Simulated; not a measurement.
PBE against PBE0 for TiH2(OH)2, multiplicity 1. Each level is taken at its own relaxed geometries (where no basis is named, def2-TZVP; DFT functionals carry a dispersion term only where D3 is named).

The structure compared is the lowest at PBE0 among those that both levels reach and that pass the checks made (modes over 15 cm⁻¹, clear bonding, no singlet with degenerate open orbitals and, where defined, T1 under 0.022 for singlets or 0.03 for open shells and <S²> within 0.1 of the pure value). Its geometry at PBE0:

```xyz
7

Ti    -0.3028    -0.3243     0.0234
O      1.3237    -0.5832     0.6437
H      2.2297    -0.3698     0.8561
O     -0.7197     1.2294    -0.6903
H     -0.5874     2.1285    -0.9830
H     -1.3722    -0.5762     1.3190
H     -0.5713    -1.5042    -1.1688
```
Charge 0, spin multiplicity 1.

| quantity | PBE | PBE0 | PBE − PBE0 |
|---|---|---|---|
| mean O–H bond (Å) | 0.966 | 0.955 | +0.012 |
| mean O–Ti bond (Å) | 1.776 | 1.760 | +0.016 |
| mean Ti–H bond (Å) | 1.717 | 1.699 | +0.019 |
| highest mode (cm⁻¹) | 3816 | 3979 | -164 |
| harmonic zero-point energy (kcal/mol) | 22.66 | 23.56 | -0.90 |

The ab initio and DFT runs are restricted. Only some starts were tried; other isomers or loose complexes may lie lower. Modes are matched by rank, not by symmetry. 

PBE0 is itself an approximate functional, so these are differences between two approximations. Differences are taken before rounding.
Like structures have the same bonds, angles within 12° and torsions within 30°; open shells and d-metal species must also agree within 0.045 Å and 12 % in the top mode, and such a diatomic may not be both longer by over 0.015 Å and stiffer by over 3 % at one level, to screen out the grossest mismatches of electronic state.
Bonds are judged by distance (1.2 times the sum of covalent radii, 1.32 for bridging hydrogen, 1.5 where pieces are held stiffly; atoms across a flat four-ring of two O, N, S or halogen bridges, and doubly bridged s-block atoms, are not joined).
